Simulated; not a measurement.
Frontier orbitals of CH5O4Ta, SMILES `C[O][Ta](=[O])([OH])[OH]`.

```xyz
11

C    -1.7318    0.5864   -1.0383
O    -0.5844   -0.1203   -0.6513
Ta    0.8377   -0.1095    0.5892
O     0.6414    1.2396    1.6443
O     2.5279    0.1081   -0.2907
O     0.7765   -1.7327    1.5986
H    -1.8874    1.4632   -0.4029
H    -2.6054   -0.0670   -0.9644
H    -1.6278    0.9135   -2.0764
H     2.9583   -0.4317   -0.9531
H     0.6952   -1.8496    2.5452
```

The species carries charge 0 and has multiplicity 1. Correlated methods include outer-core shells of Ta, which these sets cover unevenly. Ta: def2 effective core potential. All single points use the PBE0-D4/def2-TZVP geometry. It is one conformer, not always the lowest. Basis def2-TZVPP, the Gaussian-basis code of the program.

```json
{"functional": "revPBE", "HOMO (eV)": "-6.96", "LUMO (eV)": "-0.96"}
```

(1) Give HOMO and LUMO (eV) with LDA (SPW92), PBE, BLYP, r2SCAN, B97M-V, PBE0, B3LYP, r2SCANh, r2SCAN0, HSE06 (plane-wave form), BHLYP, CAM-B3LYP, LC-ωPBE, ωB97X-V, ωB97M-V, HF. (An estimate is asked.)

Answers

(1) The calculation gave: 
```tsv
functional	HOMO	LUMO
LDA (SPW92)	-7.25	-1.27
PBE	-7.04	-1.06
BLYP	-6.94	-1.04
r2SCAN	-7.39	-0.78
B97M-V	-7.46	-0.92
PBE0	-8.63	-0.26
B3LYP	-8.37	-0.59
r2SCANh	-7.98	-0.45
r2SCAN0	-8.88	0.02
HSE06 (plane-wave form)	-8.22	-0.61
BHLYP	-10.13	0.29
CAM-B3LYP	-10.10	0.45
LC-ωPBE	-11.45	1.70
ωB97X-V	-11.11	1.47
ωB97M-V	-11.04	1.03
HF	-12.50	2.08
```

B3LYP here is the variant with VWN-RPA as its local correlation; programs differ in this. LC-ωPBE has ω = 0.4 bohr⁻¹. Positive LUMOs are unbound and depend on the basis.

Wall times of runs on this molecule (11 atoms): LC-wPBE/def2-TZVPP single point, 3.6 s; PBE0-D4/def2-TZVPP single point, 4.3 s; wB97X-V/def2-TZVPP single point, 12 s; wB97M-V/def2-TZVPP single point, 17 s; PBE0-D4/def2-TZVP relaxation, 39 s; PBE0-D4/def2-TZVP vibrational analysis, 3.6 min. They ran on 4 threads of Arm Neoverse V2. The hosts were shared, and the program was a development build.
